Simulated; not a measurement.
Highest harmonic wavenumber: PBE against PBE0 for 11 species with Si–H bonds (cm⁻¹; each level at its own relaxed geometries; where no basis is named, def2-TZVP; DFT functionals carry a dispersion term only where D3 is named).

```csv
species,quantity,PBE
"H4Si3, [SiH]1=[SiH][SiH2]1 (C2v), singlet",highest mode,2119
"ClH5OSi2, [SiH3]O[SiH2]Cl (C1), singlet",highest mode,2211
"Cl2H6Si3 (SMILES [SiH3][Si@H](Cl)[SiH2]Cl), singlet",highest mode,2179
"C2H5ClSi2 (SMILES [SiH3][SiH2]C#CCl), singlet",highest mode,2174
"Cl2H2O2Si2 (SMILES Cl[Si]1(Cl)O[SiH2]O1), singlet",highest mode,2212
"CH6OSi2 (SMILES O=C([SiH3])[SiH3]), singlet",highest mode,2191
"GeH5Si2 (charge +1), bonds 2 Ge–Si, 6 H–Si, 1 Si–Si (C2v), singlet",highest mode,2214
"F3H5Si3 (SMILES F[SiH2][Si](F)(F)[SiH3]), singlet",highest mode,2180
"Cl2H4OSi2 (SMILES Cl[SiH2]O[SiH2]Cl), singlet",highest mode,2216
"CH5NSi2 (SMILES [SiH3]C1=N[SiH2]1), singlet",highest mode,2232
"H4O2Si3, bonds 4 H–Si, 4 O–Si, 1 Si–Si (C2v), singlet",highest mode,2168
```

Q: In which direction, and by how much, should these PBE values differ from PBE0?

A: Over these rows PBE lies above PBE0 in 0 and below it in 11. Mean signed difference -68.3 cm⁻¹ (median -64.5), mean absolute 68.3 cm⁻¹. Range: -84 (H4Si3, [SiH]1=[SiH][SiH2]1 (C2v), singlet) to -59 (CH5NSi2 (SMILES [SiH3]C1=N[SiH2]1), singlet); nearest: CH5NSi2 (SMILES [SiH3]C1=N[SiH2]1), singlet.

| species | quantity | PBE | PBE0 | PBE − PBE0 |
|---|---|---|---|---|
| H4Si3, [SiH]1=[SiH][SiH2]1 (C2v), singlet | highest mode | 2119 | 2204 | -84 |
| ClH5OSi2, [SiH3]O[SiH2]Cl (C1), singlet | highest mode | 2211 | 2275 | -64 |
| Cl2H6Si3 (SMILES [SiH3][Si@H](Cl)[SiH2]Cl), singlet | highest mode | 2179 | 2244 | -64 |
| C2H5ClSi2 (SMILES [SiH3][SiH2]C#CCl), singlet | highest mode | 2174 | 2258 | -84 |
| Cl2H2O2Si2 (SMILES Cl[Si]1(Cl)O[SiH2]O1), singlet | highest mode | 2212 | 2279 | -67 |
| CH6OSi2 (SMILES O=C([SiH3])[SiH3]), singlet | highest mode | 2191 | 2255 | -64 |
| GeH5Si2 (charge +1), bonds 2 Ge–Si, 6 H–Si, 1 Si–Si (C2v), singlet | highest mode | 2214 | 2288 | -74 |
| F3H5Si3 (SMILES F[SiH2][Si](F)(F)[SiH3]), singlet | highest mode | 2180 | 2241 | -60 |
| Cl2H4OSi2 (SMILES Cl[SiH2]O[SiH2]Cl), singlet | highest mode | 2216 | 2282 | -66 |
| CH5NSi2 (SMILES [SiH3]C1=N[SiH2]1), singlet | highest mode | 2232 | 2291 | -59 |
| H4O2Si3, bonds 4 H–Si, 4 O–Si, 1 Si–Si (C2v), singlet | highest mode | 2168 | 2233 | -64 |

Modes are matched by rank, not by symmetry. PBE0 is itself an approximate functional, so these are differences between two approximations. How the rows were picked: each rests on the lowest structure that PBE0 found for a species, here main-group singlets alone with hydrogen on one element at most, and only if it has the bonds drawn (isomer and cluster sets apart). 65 such values of this class stand on points that pass the checks (modes over 15 cm⁻¹, clear bonding, no singlet with degenerate open orbitals and, where defined, T1 under 0.022 for singlets or 0.03 for open shells and <S²> within 0.1 of the pure value); species with a large T1 in CCSD(T) are not taken. For 62 of them PBE reaches like points (same bonds, angles within 12°, torsions within 30°, angle sums at three-coordinate atoms within 8°) that pass too; the other 3 are left out, so the spread may be understated. These 11, one a species, are a random draw from those not tabulated elsewhere. Differences are taken before rounding.
